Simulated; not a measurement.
Results of a calculation; reference values are marked as such.
Cm, configuration [Rn] 5f7.5 6d1 7s1.5 (fractional occupations, a model configuration). Level of theory: scalar-relativistic Kohn-Sham, PBE, spin-unpolarised, spherical densities, point nucleus (a radial shooting solver on a logarithmic mesh with Libxc functionals).

Unscreened Slater integrals over Kohn-Sham orbitals (eV).

F0(6d,6d): 7.0834
F2(6d,6d): 3.4253
F4(6d,6d): 2.1798
F0(6d,7s): 6.5263
G2(6d,7s): 2.7687
F0(6d,5f): 9.3911
F2(6d,5f): 2.5813
F4(6d,5f): 1.3043
G1(6d,5f): 1.5444
G3(6d,5f): 1.0858
G5(6d,5f): 0.79834
F0(6d,6p): 9.0803
F2(6d,6p): 3.6251
G1(6d,6p): 3.6119
G3(6d,6p): 2.2254
F0(7s,7s): 6.2150
F0(7s,5f): 7.9242
G3(7s,5f): 0.44821
F0(7s,6p): 7.7321
G1(7s,6p): 0.71388
F0(5f,5f): 19.817
F2(5f,5f): 9.6493
F4(5f,5f): 6.2414
F6(5f,5f): 4.5620
F0(5f,6p): 16.096
F2(5f,6p): 7.1462
G2(5f,6p): 4.8875
G4(5f,6p): 3.5561
F0(6p,6p): 14.417
F2(6p,6p): 7.8484

Derived for the open shells (J is the average intra-shell exchange parameter used in DFT+U). 5f: F4/F2 = 0.647, F6/F2 = 0.473, J = (286 F2 + 195 F4 + 250 F6)/6435 = 0.7952 eV. 6d: Racah B = F2/49 - 5 F4/441 = 0.04519 eV, C = 35 F4/441 = 0.1730 eV, C/B = 3.83, F4/F2 = 0.636, J = (F2 + F4)/14 = 0.4004 eV.

The run behind this took 0.21 s (wall time) on one thread (processor not recorded).
